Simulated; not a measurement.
Mulliken charges of `C[O][Al][CH3]` radical from B3LYP/def2-TZVPP (PBE0-D4/def2-TZVP geometry).

```tsv
atom	x (Å)	y (Å)	z (Å)	charge (e)
C1	0.021	1.722	-0.595	-0.114
O2	-0.571	0.615	-1.204	-0.365
Al3	-0.728	-1.042	-0.893	0.357
C4	0.082	-1.774	0.752	-0.426
H5	0.535	1.465	0.341	0.079
H6	-0.737	2.480	-0.366	0.093
H7	0.755	2.178	-1.268	0.093
H8	1.135	-1.477	0.805	0.091
H9	0.022	-2.862	0.806	0.100
H10	-0.430	-1.356	1.625	0.091
```

By hand: the dipole of these point charges (1 e Å = 4.8032 D).

Σ q r = (0.021, -0.032, 0.045) e Å, of length 0.059 e Å = 0.28 D.

How does the dipole of the full density compare? (Estimate.)

The program gave: (0.115, -0.015, 0.200) e Å, 1.11 D; the point charges give 0.25 times that, at 29° from its direction.

Point charges leave out the atoms' own dipoles, such as those of lone pairs, and Mulliken's split depends on the basis, so the two needn't agree.

B3LYP here is the variant with VWN-RPA as its local correlation; programs differ in this.

Wall-clock times of runs on this molecule (10 atoms): PBE0-D4/def2-TZVPP single point, 3.3 s; PBE0-D4/def2-TZVP vibrational analysis, 97 s; PBE0-D4/def2-TZVP relaxation, 98 s. They ran on 4 threads (processor not recorded). The program was a development build.
